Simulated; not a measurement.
# Nudged elastic band run: FH$_{7}$OSi$_{2}$

Input:

```yaml
crystal:
  periodic: [false, false, false]
  atoms:
    - { symbol: Si, position_ang: [0.078133, -0.657871, -1.018739] }
    - { symbol: F, position_ang: [0.678761, 0.763691, -1.635493] }
    - { symbol: H, position_ang: [0.708387, -1.723956, -1.841575] }
    - { symbol: H, position_ang: [-1.381803, -0.67591, -1.268561] }
    - { symbol: Si, position_ang: [0.684281, -0.885247, 1.235498] }
    - { symbol: H, position_ang: [-0.343145, 2.098289, -0.4649] }
    - { symbol: O, position_ang: [-1.034625, 1.900354, 0.169902] }
    - { symbol: H, position_ang: [0.43814, 0.350895, 2.010036] }
    - { symbol: H, position_ang: [-0.109743, -2.008826, 1.804904] }
    - { symbol: H, position_ang: [2.124073, -1.252351, 1.315264] }
    - { symbol: H, position_ang: [-1.842358, 2.090932, -0.306239] }
basis:
  gaussian: { orbitals: cc-pVDZ }
hamiltonian:
  xc: { name: BHLYP }
  dispersion: d4
neb:
  order_check: false
  images: 3
  f_tol: 0.05
  max_iterations: 60
  climbing: false
  final_atoms:
    - { symbol: Si, position_ang: [-0.7162567, -0.5573661, -0.715274] }
    - { symbol: F, position_ang: [0.97708541, 2.11757001, 0.51668215] }
    - { symbol: H, position_ang: [-0.2819319, -1.37309525, -1.88146297] }
    - { symbol: H, position_ang: [-2.12693668, -0.91639579, -0.40691668] }
    - { symbol: Si, position_ang: [0.69383832, -0.84086643, 1.13821196] }
    - { symbol: H, position_ang: [0.36879444, 1.94849307, -0.17102936] }
    - { symbol: O, position_ang: [-0.65407263, 1.09435765, -1.14867104] }
    - { symbol: H, position_ang: [0.22074513, -0.04046571, 2.29041804] }
    - { symbol: H, position_ang: [0.59339632, -2.28777945, 1.48535382] }
    - { symbol: H, position_ang: [2.09864208, -0.53106257, 0.78843162] }
    - { symbol: H, position_ang: [-1.17320279, 1.38661057, -1.89564654] }
  initial_path:
    images:
      - { positions_ang: [[0.078133, -0.657871, -1.018739], [0.678761, 0.763691, -1.635493], [0.708387, -1.723956, -1.841575], [-1.381803, -0.67591, -1.268561], [0.684281, -0.885247, 1.235498], [-0.343145, 2.098289, -0.4649], [-1.034625, 1.900354, 0.169902], [0.43814, 0.350895, 2.010036], [-0.109743, -2.008826, 1.804904], [2.124073, -1.252351, 1.315264], [-1.842358, 2.090932, -0.306239]] }
      - { positions_ang: [[-0.10481024, -0.50334635, -0.84046534], [0.85809169, 0.95740529, -1.2110817], [0.42374883, -1.12070925, -1.94491046], [-1.50366521, -0.83767492, -0.98860291], [0.70711076, -0.90992585, 1.27765557], [-0.16450444, 1.93432356, -0.55991577], [-1.12476284, 1.69506407, -0.1632878], [0.63843163, 0.25309374, 2.15161356], [-0.05971465, -2.01897255, 1.8818984], [2.10315088, -1.34815135, 1.19346389], [-1.77297541, 1.89889359, -0.79627046]] }
      - { positions_ang: [[-0.28775348, -0.34882169, -0.66219167], [1.03742237, 1.15111958, -0.78667041], [0.13911066, -0.5174625, -2.04824592], [-1.62552741, -0.99943985, -0.70864482], [0.72994052, -0.93460469, 1.31981315], [0.01413612, 1.77035813, -0.65493153], [-1.21490067, 1.48977415, -0.4964776], [0.83872325, 0.15529249, 2.29319113], [-0.0096863, -2.0291191, 1.95889281], [2.08222875, -1.44395169, 1.07166378], [-1.70359283, 1.70685518, -1.28630191]] }
      - { positions_ang: [[-0.50200509, -0.4530939, -0.68873284], [1.00725389, 1.6343448, -0.13499413], [-0.07141062, -0.94527888, -1.96485444], [-1.87623205, -0.95791782, -0.55778075], [0.71188942, -0.88773556, 1.22901255], [0.19146528, 1.8594256, -0.41298045], [-0.93448665, 1.2920659, -0.82257432], [0.52973419, 0.05741339, 2.29180459], [0.29185501, -2.15844927, 1.72212332], [2.09043541, -0.98750713, 0.9300477], [-1.43839781, 1.54673287, -1.59097422]] }
      - { positions_ang: [[-0.7162567, -0.5573661, -0.715274], [0.97708541, 2.11757001, 0.51668215], [-0.2819319, -1.37309525, -1.88146297], [-2.12693668, -0.91639579, -0.40691668], [0.69383832, -0.84086643, 1.13821196], [0.36879444, 1.94849307, -0.17102936], [-0.65407263, 1.09435765, -1.14867104], [0.22074513, -0.04046571, 2.29041804], [0.59339632, -2.28777945, 1.48535382], [2.09864208, -0.53106257, 0.78843162], [-1.17320279, 1.38661057, -1.89564654]] }
```

Launched with:

```bash
$ dft run input.yaml --threads 2 --pin off --max-ram 3072MiB --backend cpu --events-out ev --progress --plain --runs-dir out
```

Output, in part (warnings, iteration lines, the closing report on the highest movable image, with atoms numbered from 0):

```
NEB end point (image 0): max|allowed force component| = 1.609e-2 eV/Å (the criterion of neb.relax_end_points is 1.000e-2)
NEB end point (image 4): max|allowed force component| = 1.153e-2 eV/Å (the criterion of neb.relax_end_points is 1.000e-2)
NEB iter   1: max|band force component| = 6.148e0 eV/Å  barrier→ = 1.7258 eV  barrier← = 1.5360 eV  Δτ_max = 0.1978 Å  (123 SCF iters)
NEB iter   2: max|band force component| = 1.590e0 eV/Å  barrier→ = 1.3652 eV  barrier← = 1.1754 eV  Δτ_max = 0.1612 Å  (89 SCF iters)
NEB iter   3: max|band force component| = 2.337e0 eV/Å  barrier→ = 1.2198 eV  barrier← = 1.0300 eV  Δτ_max = 0.0817 Å  (89 SCF iters)
NEB iter   4: max|band force component| = 6.290e-1 eV/Å  barrier→ = 1.1743 eV  barrier← = 0.9845 eV  Δτ_max = 0.1668 Å  (88 SCF iters)
NEB iter   5: max|band force component| = 1.838e0 eV/Å  barrier→ = 1.0295 eV  barrier← = 0.8397 eV  Δτ_max = 0.0815 Å  (87 SCF iters)
NEB iter   6: max|band force component| = 1.700e0 eV/Å  barrier→ = 0.8414 eV  barrier← = 0.6516 eV  Δτ_max = 0.0812 Å  (90 SCF iters)
NEB iter   7: max|band force component| = 6.112e-1 eV/Å  barrier→ = 0.6995 eV  barrier← = 0.5097 eV  Δτ_max = 0.1234 Å  (90 SCF iters)
NEB iter   8: max|band force component| = 1.105e0 eV/Å  barrier→ = 0.6268 eV  barrier← = 0.4370 eV  Δτ_max = 0.0326 Å  (80 SCF iters)
NEB iter   9: max|band force component| = 3.748e-1 eV/Å  barrier→ = 0.6048 eV  barrier← = 0.4150 eV  Δτ_max = 0.0495 Å  (83 SCF iters)
NEB iter  10: max|band force component| = 2.579e-1 eV/Å  barrier→ = 0.5916 eV  barrier← = 0.4018 eV  Δτ_max = 0.0544 Å  (84 SCF iters)
NEB iter  11: max|band force component| = 1.154e-1 eV/Å  barrier→ = 0.5759 eV  barrier← = 0.3861 eV  Δτ_max = 0.0436 Å  (83 SCF iters)
NEB iter  12: max|band force component| = 8.757e-2 eV/Å  barrier→ = 0.5717 eV  barrier← = 0.3819 eV  Δτ_max = 0.0272 Å  (85 SCF iters)
NEB iter  13: max|band force component| = 7.843e-2 eV/Å  barrier→ = 0.5691 eV  barrier← = 0.3793 eV  Δτ_max = 0.0112 Å  (77 SCF iters)
NEB iter  14: max|band force component| = 3.608e-2 eV/Å  barrier→ = 0.5692 eV  barrier← = 0.3794 eV  Δτ_max = 0.0000 Å  (141 SCF iters)
Total energy: -20631.94374469 eV, -758.2099477836 hartree
Atom 0 at    -0.053230    -0.381743    -0.805709 Å, force     0.312846    -0.050595    -0.105667 eV/Å
Atom 1 at     0.915528     0.994392    -1.120785 Å, force    -0.235569    -0.400690    -0.205427 eV/Å
Atom 2 at     0.487419    -1.164285    -1.936974 Å, force     0.166712    -0.366985    -0.011211 eV/Å
Atom 3 at    -1.523985    -0.628280    -0.960013 Å, force     0.194482     0.296831    -0.126805 eV/Å
Atom 4 at     0.731618    -0.981869     1.308115 Å, force     0.039964    -0.025140     0.012744 eV/Å
Atom 5 at    -0.355676     2.059090    -0.575129 Å, force    -0.467498     0.130561     0.099391 eV/Å
Atom 6 at    -1.175610     1.676296    -0.231129 Å, force    -0.067191     0.286389     0.224215 eV/Å
Atom 7 at     0.797765     0.225900     2.172102 Å, force    -0.013254    -0.010447    -0.013658 eV/Å
Atom 8 at    -0.105286    -2.013700     1.974591 Å, force    -0.013677    -0.009995    -0.029783 eV/Å
Atom 9 at     2.103239    -1.516572     1.111425 Å, force     0.049815    -0.025512     0.097817 eV/Å
Atom 10 at    -1.821681     1.730771    -0.936396 Å, force     0.033371     0.175583     0.058382 eV/Å
Dipole moment:    -0.336581     0.111289    -0.161400 e Å
```

The forces met the threshold. No image climbed, so the highest image needn't sit at the top of the path. A band with more images between the same ends climbed to 1.21 eV, so this one has probably stepped over the top. So few images can step over the top or miss a turn of the path. The orbitals stay closed-shell, which can raise the energy where a bond breaks towards radicals; this wasn't checked here.

Final band (atoms are numbered from 1 in the order of the input):

```
image  path coordinate (Å)  energy (eV)  Si1–F2 (Å)  H6–O7 (Å)  Si1–O7 (Å)
    0                 0.00         0.00        1.66       0.96        3.03
    1                 1.45         0.57        1.71       0.97        2.41
    2                 2.90         0.49        2.59       1.55        1.74
    3                 4.35         0.21        3.15       1.66        1.71
    4                 5.80         0.19        3.40       1.65        1.71
```

The run took 50 s on 2 threads of AMD EPYC 9R45 96-Core Processor (Zen 5), with other jobs on the host, peak memory 0.24 GiB.
